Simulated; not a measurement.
CH8OSiSn (`[SiH3]O[CH2][SnH3]`), charge 0, multiplicity 1.

Problem. Give a relaxed structure at PBE0-D4/def2-TZVP (the Gaussian-basis code of the program). (Estimate.)

Solution. The calculation gave: 
```xyz
12

Si    1.573   -0.511    1.287
O     0.638   -0.985    0.020
C     0.200   -0.086   -0.980
Sn   -1.863    0.509   -0.651
H     1.879   -1.736    2.059
H     2.823    0.132    0.796
H     0.857    0.474    2.144
H     0.835    0.807   -1.039
H     0.264   -0.590   -1.948
H    -2.333    1.655   -1.831
H    -2.864   -0.868   -0.760
H    -2.010    1.199    0.904
```
This is one stationary point; other conformers may exist.

Wall time of a run on this molecule: PBE0-D4/def2-TZVP vibrational analysis, 2.1 min. It ran on 4 threads of Intel Xeon Platinum 8488C. Shared host; development build.
